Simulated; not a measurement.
Reactions of `[OH][Al]([OH])[OH]`.

Isolated molecules relaxed with PBE0-D4/def2-TZVP; ΔE leaves out vibrations. CBS: MP2 limit from def2 TZ/QZ plus the TZ coupled-cluster correction, frozen cores. This one scheme is used for every species. DFT in def2-TZVPP. Elements past krypton have def2 core potentials. For Br, Sn outer-core shells are correlated without core-valence functions, which leaves a few kJ/mol of doubt a bond. Scalar relativity is left out up to krypton. One conformer a species, not always the lowest.

```json
{"reaction": "`[OH][Al]([OH])[OH]` + H₂S → `[OH][Al]([OH])[SH]` + H₂O", "B2PLYP (kJ/mol)": "31", "CCSD(T)/CBS(def2) (kJ/mol)": "24"}
{"reaction": "`[OH][Al]([OH])[OH]` + `[F][SnH]([F])[O][SiH3]` → `[OH][Al]([OH])[O][SiH3]` + `[OH][SnH]([F])[F]`", "B2PLYP (kJ/mol)": "-11", "CCSD(T)/CBS(def2) (kJ/mol)": "-7"}
{"reaction": "`[OH][Al]([OH])[OH]` + H–F → `[OH][Al]([OH])[F]` + H₂O", "B2PLYP (kJ/mol)": "-47", "CCSD(T)/CBS(def2) (kJ/mol)": "-46"}
{"reaction": "`[OH][Al]([OH])[OH]` + `CC[SiH](Cl)OC` → `C[CH2][Al]([OH])[OH]` + `CO[SiH](O)Cl`", "B2PLYP (kJ/mol)": "35", "CCSD(T)/CBS(def2) (kJ/mol)": "37"}
{"reaction": "`[OH][Al]([OH])[OH]` + HBr → `[OH][Al]([OH])[Br]` + H₂O", "B2PLYP (kJ/mol)": "-21", "CCSD(T)/CBS(def2) (kJ/mol)": "-28"}
{"reaction": "`[OH][Al]([OH])[OH]` + `[SiH3]OCS` → `[OH][AlH][OH]` + `O[SiH2]OCS`", "B2PLYP (kJ/mol)": "14", "CCSD(T)/CBS(def2) (kJ/mol)": "12"}
{"reaction": "`[OH][Al]([OH])[OH]` + `CNC` → `C[N](C)[Al]([OH])[OH]` + H₂O", "B2PLYP (kJ/mol)": "60", "CCSD(T)/CBS(def2) (kJ/mol)": "51"}
{"reaction": "`[OH][Al]([OH])[OH]` + `C[O][SnH]([OH])[Br]` → `[OH][Al]([OH])[Br]` + `C[O][SnH]([OH])[OH]`", "B2PLYP (kJ/mol)": "56", "CCSD(T)/CBS(def2) (kJ/mol)": "55"}
```

Largest T1 diagnostic: 0.015, for `[OH][SnH]([F])[F]`.

Wall times of runs on species here (2 to 15 atoms): PBE0-D4/def2-TZVPP single point (21 runs), 0.15 to 38 s each on 2 to 4 threads, plus one NVIDIA H100 GPU for one of the runs; PBE0-D4/def2-TZVP vibrational analysis (15 runs), 0.8 s to 2.7 min each on 2 to 4 threads. They ran on various AMD EPYC, Arm Neoverse and Intel Xeon processors (where recorded). Some hosts and some GPUs were shared, so the times are rough. The program was a development build.
